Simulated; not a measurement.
`C[SiH2][SiH](C)F` + H–F → `C[SiH](F)F` + `C[SiH3]` at 400 K and 1 bar (cleavage of the Si–Si bond).

Calculated with an electronic-structure code (gas phase, PBE0-D4/def2-TZVP geometries, no zero-point term in ΔE). CBS: MP2 limit from def2 TZ/QZ plus the TZ coupled-cluster correction, frozen cores. This one scheme is used for every species. Each species was taken in one conformer, which may not be the lowest.

```
           species  CCSD(T)/CBS energy (Eh)  H − E (kJ/mol)  S (J/(mol·K))
`C[SiH2][SiH](C)F`               -759.55623           310.4          433.9
               H–F               -100.39570            36.5          182.2
      `C[SiH](F)F`               -529.27654           160.8          332.8
         `C[SiH3]`               -330.73916           180.8          277.1
```

H − E and S are ideal-gas, rigid-rotor, harmonic terms from PBE0-D4/def2-TZVP, for one conformer and one mirror image of each species. 1 Eh = 2625.50 kJ/mol, R = 8.31446 J/(mol·K).

By hand: ΔE, ΔH, ΔS and ΔG.

ΔE = (-529.27654) + (-330.73916) − (-759.55623) − (-100.39570) = -0.06377 Eh = -167.4 kJ/mol. Δ(H − E) = 160.8 + 180.8 − 310.4 − 36.5 = -5.3, so ΔH = -172.7 kJ/mol. ΔS = 332.8 + 277.1 − 433.9 − 182.2 = -6.2 J/(mol·K). ΔG = -172.7 − 400 × (-6.2)/1000 = -170.2 kJ/mol.

By hand: the equilibrium constant, and the temperature at which ΔG would vanish if ΔH and ΔS stayed fixed.

log₁₀ K = −ΔG/(RT ln 10) = 22.2. ΔG = 0 at ΔH/ΔS = 27855 K, far beyond where these terms or the molecules hold.

The number of gas molecules stays the same, so ΔS is small and ΔH decides. A doubt of 5 kJ/mol in ΔE shifts log₁₀ K by 0.7 here. Other conformers and mirror images would add mixing entropy, several J/(mol·K) or more a flexible species. Modes under 60 cm⁻¹, often nearly free rotors, make the harmonic entropy too high. These are equilibria of isolated gas molecules and say nothing of rates. Largest T1 diagnostic: 0.011 (customary marks: 0.02 for closed shells, 0.045 for open ones).

Wall-clock times of runs on species here (2 to 14 atoms): PBE0-D4/def2-TZVP relaxation (4 runs), 0.76 to 25 s each; PBE0-D4/def2-TZVP vibrational analysis (4 runs), 1.2 s to 2.1 min each. They ran on 2 to 4 threads of various AMD EPYC and Arm Neoverse processors (where recorded). Some hosts were shared with other jobs. The program was a development build.
